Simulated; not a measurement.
# Two structures, one formula

Two isomers of CH₂Cl₂Si, singlet, relaxed at PBE0-D4/def2-TZVP (vibrations not checked).

A:

Cl1  (0.793, -0.442, -2.102)
C2  (0.805, -0.200, -0.404)
Si3  (-0.538, 0.177, 0.572)
Cl4  (-2.411, 0.405, -0.147)
H5  (1.781, -0.307, 0.056)
H6  (-0.431, 0.367, 2.025)
(Å)

B:

```csv
atom,x (Å),y (Å),z (Å)
Si1,-0.4169,0.8073,-0.1710
C2,0.3596,-0.6964,0.1475
Cl3,0.2120,-1.5118,1.6533
Cl4,1.3405,-1.4945,-1.0165
H5,-0.2507,1.4553,-1.4823
H6,-1.2445,1.4401,0.8689
```

Program: an electronic-structure code. Basis: def2-TZVPP. Cores are frozen in the correlated methods. B3LYP uses VWN-RPA correlation.

(1) Which structure is lower at CCSD(T), and by how much? (An estimate is asked for; the value comes from the calculation.)

T1 diagnostic: at most 0.015. The restricted Hartree–Fock reference is unstable towards an unrestricted one at one or more of these structures.

## Answers

(1) By the calculation: A, by 151.8 kJ/mol (electronic energy, against the other). By their contacts, A is CH₂Cl₂Si ([Cl][CH][SiH][Cl]) and B is CH₂Cl₂Si ([SiH2][C]([Cl])[Cl]).

All methods give the same order:

```csv
method,E(B) − E(A) (kJ/mol)
PBE-D4,142.8
r2SCAN-D4,153.0
PBE0-D4,152.3
B3LYP-D4,151.4
wB97M-V,157.4
HF,173.5
MP2,153.9
CCSD,156.9
CCSD(T),151.8
```

Labels in which every atom is bracketed show which atoms are joined, not bond orders.

Time and hardware: 12 timed runs behind this (inputs of 6 atoms) took 1.7 to 32 s of wall time each (median 3.5 s), on 2 threads of Arm Neoverse V2 or Intel Xeon Platinum 8259CL. For example: PBE-D4/def2-TZVPP (2 runs), 1.7 to 2 s each; CCSD(T)/def2-TZVPP (2 runs), 9 to 32 s each. Each time covers all that its run computed. The hosts were shared with other jobs. The program was a development build.
